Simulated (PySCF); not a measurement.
C3H9NSi.
Cartesian coordinates in Å at the PBE0-D3(BJ)/def2-SVP level; atoms count from 1:
```
atom  x, y, z in Å
C1    -2.6749    0.1648    0.1317
C2    -1.4931    0.4704   -0.4043
C3    -0.3074   -0.4455   -0.4366
N4     0.8557    0.1691    0.1643
Si5    2.4868   -0.0622   -0.3650
H6    -2.8553   -0.8132    0.5912
H7    -3.5078    0.8728    0.1276
H8    -1.3283    1.4609   -0.8461
H9    -0.0638   -0.6737   -1.4909
H10   -0.5794   -1.4141    0.0296
H11    0.6947    0.4920    1.1122
H12    3.0892   -1.4066   -0.0649
H13    3.3301    0.9692    0.3102
H14    2.5281    0.1062   -1.8509
```

Method: PBE0-D3(BJ)/def2-SVP geometry optimisation, gas phase in PySCF.

Masses are those of the commonest isotopes; rigid-rotor values at the optimised geometry. The values belong to one conformer with, in the numbering `[CH2:1]=[CH:2][CH2:3][NH:4][SiH3:5]`, C1–C2–C3–N4 -125°, C2–C3–N4–Si5 -145°.

Problem. What are A, B and C (MHz)?

Solution. Ia = 26.00, Ib = 350.98, Ic = 354.04 u·Å²; 505379 MHz·u·Å²/I gives A = 19437, B = 1440, C = 1427 MHz.

Problem. Classify the top.

Solution. A near-prolate asymmetric top: κ = (2 × 1440 − 19437 − 1427)/(19437 − 1427) = -1.00.

Problem. What does the inertial defect say?

Solution. Not planar: Δ = Ic − Ia − Ib = -22.94 u·Å². For a rigid frame Δ = −2 Σ m c², so Σ m c² = 11.47 u·Å² lies off the ab plane: 7.76 from hydrogen and 3.71 from heavier atoms. The atom farthest from that plane is 1.49 Å away.

Problem. Give the other two planar moments, Paa and Pbb, and the rms extents of the mass along the axes.

Solution. Paa = Σ m a² = (Ib + Ic − Ia)/2 = 339.51 and Pbb = Σ m b² = (Ia + Ic − Ib)/2 = 14.53 u·Å². With the mass M = 87.05 u, the rms extents √(P/M) along a, b and c are 1.97, 0.41, 0.36 Å.

Problem. List the rotational levels J(Ka,Kc) to J = 4 (cm⁻¹).

Solution. Above 0(0,0):
J = 1: 1(0,1) 0.0956, 1(1,1) 0.6960, 1(1,0) 0.6964
J = 2: 2(0,2) 0.2869, 2(1,2) 0.8868, 2(1,1) 0.8881, 2(2,1) 2.6891, 2(2,0) 2.6891
J = 3: 3(0,3) 0.5739, 3(1,3) 1.1732, 3(1,2) 1.1757, 3(2,2) 2.9760, 3(2,1) 2.9760, 3(3,1) 5.9787, 3(3,0) 5.9787
J = 4: 4(0,4) 0.9564, 4(1,4) 1.5549, 4(1,3) 1.5591, 4(2,3) 3.3586, 4(2,2) 3.3586, 4(3,2) 6.3613, 4(3,1) 6.3613, 4(4,1) 10.5650, 4(4,0) 10.5650
Those of J = 1 are B + C, A + C and A + B.

Problem. Predict some low-J microwave lines.

Solution. The dipole components are |μa| = 0.78 D, |μb| = 0.12 D, |μc| = 0.51 D. Intensities carry the squares of the components, which stand as 1.00 : 0.02 : 0.43 (a : b : c). Some lines, for components of 0.1 D or more:

| type | branch | J(Ka,Kc) | MHz | lower level (cm⁻¹) |
| --- | --- | --- | --- | --- |
| a | R | 1(0,1) ← 0(0,0) | 2867 | 0.000 |
| a | R | 2(1,2) ← 1(1,1) | 5722 | 0.696 |
| a | R | 2(0,2) ← 1(0,1) | 5735 | 0.096 |
| a | R | 2(1,1) ← 1(1,0) | 5747 | 0.696 |
| c | Q | 2(1,2) ← 2(0,2) | 17985 | 0.287 |
| c | Q | 1(1,1) ← 1(0,1) | 17997 | 0.096 |
| b | Q | 1(1,0) ← 1(0,1) | 18010 | 0.096 |
| b | Q | 2(1,1) ← 2(0,2) | 18022 | 0.287 |
| b | R | 1(1,1) ← 0(0,0) | 20865 | 0.000 |
| c | R | 1(1,0) ← 0(0,0) | 20877 | 0.000 |
| b | R | 2(1,2) ← 1(0,1) | 23720 | 0.096 |
| c | R | 2(1,1) ← 1(0,1) | 23757 | 0.096 |
| c | Q | 2(2,1) ← 2(1,1) | 53992 | 0.888 |
| b | Q | 2(2,0) ← 2(1,1) | 53992 | 0.888 |
| b | Q | 2(2,1) ← 2(1,2) | 54030 | 0.887 |
| b | R | 2(2,1) ← 1(1,0) | 59739 | 0.696 |
| c | R | 2(2,0) ← 1(1,0) | 59739 | 0.696 |
| c | R | 2(2,1) ← 1(1,1) | 59752 | 0.696 |
| b | R | 2(2,0) ← 1(1,1) | 59752 | 0.696 |

Problem. Estimate the classical rotational partition function at 100 K, 200 K and 298.15 K.

Solution. Point group C1, symmetry number σ = 1; q = (√π/σ)·√((kT/h)³/(ABC)), k/h = 20836.6 MHz/K: 26700 at 100 K, 75400 at 200 K, 137000 at 298.15 K.

Whether it is a minimum is left open (no frequencies). No vibrational averaging or centrifugal distortion is included, and the geometry carries the error of its method. A rigid rotor knows nothing of inversion at nitrogen or internal rotation, which can split or shift real lines. Quadrupole hyperfine structure (14N) is left out.

Run time: the PBE0-D3(BJ)/def2-SVP geometry optimisation behind this (14 atoms in its input) took 40 s on one thread of Arm Neoverse V2, with a peak memory of 0.51 GiB. The host was shared with other jobs.
